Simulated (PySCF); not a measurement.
A side-by-side comparison of computed properties.

First species: C3H6BF.
Z-matrix (Å and degrees, PBE0-D3(BJ)/def2-SVP geometry), rows numbered from 1:
```
F 
B   1  1.3260
C   2  1.5357  1  120.98
C   3  1.5233  2  117.17  1  -146.48
C   4  1.4773  3   61.00  2  -106.65
H   2  1.2153  1  117.05  3  -179.91
H   3  1.0948  2  118.42  1     0.38
H   4  1.0929  3  116.35  5  -109.79
H   4  1.0937  3  117.76  5   109.06
H   5  1.0937  3  117.67  4  -108.98
H   5  1.0928  3  116.47  4   109.78
```

Second species: C3H12AlAs.
Z-matrix (Å and degrees, PBE0-D3(BJ)/def2-SVP geometry), rows numbered from 1:
```
C 
C   1  1.5215
C   2  1.5297  1  113.80
Al  3  1.9863  2  117.86  1   -60.76
As  4  2.6419  3  102.02  2    82.96
H   1  1.1012  2  111.99  3  -176.08
H   1  1.1041  2  111.28  3   -56.04
H   1  1.1034  2  111.25  3    64.23
H   2  1.1042  1  108.60  3  -122.30
H   2  1.1055  1  108.66  3   123.41
H   3  1.1076  2  109.92  1    64.73
H   3  1.1068  2  109.62  1   178.67
H   4  1.6057  3  120.14  2   -21.85
H   4  1.6061  3  117.41  2  -177.25
H   5  1.5120  4  118.39  3    49.92
H   5  1.5115  4  118.45  3   166.75
H   5  1.5113  4  123.11  3   -71.36
```

Levels: wB97X-D/def2-SVPD for dipole moment, HOMO energy, LUMO energy, HOMO–LUMO gap, static isotropic polarisability and electronic spatial extent ⟨r²⟩ about the centre of nuclear charge; TDDFT wB97X-D/def2-SVPD for lowest singlet excitation; TDA wB97X-D/def2-SVPD for lowest triplet excitation (Tamm–Dancoff); ΔSCF wB97X-D/def2-SVPD for vertical ionisation energy; PBE0-D3(BJ)/def2-SVP for rotational constant A and rotational constant C. Geometries: PBE0-D3(BJ)/def2-SVP. All species are isolated and taken at one optimised geometry, non-relativistic unless stated; the electronic structure was computed with PySCF and density fitting.

The conformers computed, where there is a choice (atom-mapped SMILES and torsion angles):
- `[F:1][BH:2][CH:3]1[CH2:4][CH2:5]1`: F1–B2–C3–C4 -146°
- `[CH3:1][CH2:2][CH2:3][AlH2-:4][AsH3+:5]`: C1–C2–C3–Al4 -61°, C2–C3–Al4–As5 83°

| property | column X | column Y |
| --- | --- | --- |
| dipole moment | 1.82 D | 3.44 D |
| HOMO energy | -10.57 eV | -8.88 eV |
| LUMO energy | 1.45 eV | 1.29 eV |
| HOMO–LUMO gap | 12.02 eV | 10.17 eV |
| lowest singlet excitation | 6.62 eV | 6.21 eV |
| lowest triplet excitation (Tamm–Dancoff) | 6.17 eV | 5.99 eV |
| static isotropic polarisability | 48.4 au | 103.3 au |
| vertical ionisation energy | 10.98 eV | 8.99 eV |
| electronic spatial extent ⟨r²⟩ about the centre of nuclear charge | 471 bohr² | 1276 bohr² |
| rotational constant A | 15.539 GHz | 3.226 GHz |
| rotational constant C | 2.668 GHz | 0.926 GHz |

(1) Which column belongs to which species?

(2) How does each property change from the first species to the second?

Answers

(1) Column X is the first species and column Y the second. The first has 11 atoms and 38 electrons, the second 17 and 76.

(2) dipole moment +1.62 D; HOMO energy +1.69 eV; LUMO energy -0.16 eV; HOMO–LUMO gap -1.85 eV; lowest singlet excitation -0.41 eV; lowest triplet excitation (Tamm–Dancoff) -0.18 eV; static isotropic polarisability +54.9 au; vertical ionisation energy -1.99 eV; electronic spatial extent ⟨r²⟩ about the centre of nuclear charge +805 bohr²; rotational constant A -12.313 GHz; rotational constant C -1.742 GHz.

On the first: The ΔSCF ionisation energy exceeds −ε(HOMO) by 0.41 eV with wB97X-D. No computed singlet falls in the visible range (750 to 380 nm, 1.65 to 3.26 eV); S1 lies 3.36 eV above its blue end.

On the second: In wavenumbers S1 is 50100 cm⁻¹ (1 eV = 8065.54 cm⁻¹). No computed singlet falls in the visible range (750 to 380 nm, 1.65 to 3.26 eV); S1 lies 2.95 eV above its blue end. The calculation is non-relativistic and has no spin–orbit coupling, an omission that weighs most on arsenic.

Wall-clock times with 11 to 17 atoms in the input: PBE0-D3(BJ)/def2-SVP geometry optimisation (2 runs), 17 s to 2.9 min each; TDDFT wB97X-D/def2-SVPD (2 runs), 73 s to 2.6 min each. They ran on one thread of Arm Neoverse V2 (where recorded). This isn't a like-for-like benchmark. Some hosts were shared, so the times are rough.
